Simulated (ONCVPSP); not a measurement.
**Transferability test, ONCV potential for potassium**

| Item | Value |
| --- | --- |
| Element | potassium (K) |
| Generator | ONCVPSP 4.0.1 |
| Type | optimised norm-conserving Vanderbilt (ONCV) |
| Functional | PW91 |
| Relativity | scalar-relativistic |
| Frozen core | [Ar] |
| Valence charge | 1 |
| Reference configuration | 3d0.5 4s0.5 |
| Partial waves | 4s: rc 4.00 bohr, ncon 5, nbas 9, qcut 1.6 1/bohr, 2 projectors, debl 0.4 Ha; p scattering state at 0.44 Ha: rc 3.00 bohr, ncon 4, nbas 7, qcut 3.1 1/bohr, 2 projectors, debl 1.4 Ha; 3d: rc 4.00 bohr, ncon 4, nbas 8, qcut 2.8 1/bohr, 2 projectors, debl 2.5 Ha; f scattering state at 0.03 Ha: rc 3.50 bohr, ncon 3, nbas 7, qcut 2.9 1/bohr, 3 projectors, debl 0.7 Ha |
| Local potential | polynomial inside 2.80 bohr (lpopt 3, dvloc0 3 Ha) |
| Core correction | Teter function, fcfact 4.25, rcfact 1.2 |

Energies are relative to the spin-unpolarised reference configuration 3d0.5 4s0.5; without spin polarisation the order of configurations can differ from experiment. Not all tests gave a result: 1 of 4 tests not solved or not reliable.

```tsv
valence configuration	charge	ΔE all-electron (eV)	error AE − PS (meV)
3d0 4s0.5	+0.5	0.430	+3.7
3d0 4s0 4p1	0	0.332	+58
3d1 4s0	0	1.230	+29
```

Levels in the configuration 3d1 4s0:

| level | all-electron (eV) | pseudo (eV) |
| --- | --- | --- |
| 3d | -0.632 | -0.637 |

Note: no bound ghost flagged but for a GHOST(-) flag that falls on a real empty level of the atom; GHOST(+) flagged for s at 31.6 eV, p at 68.4 eV.

Cost: the ONCVPSP run behind this took 7.1 s (wall time) on one thread (processor not recorded).
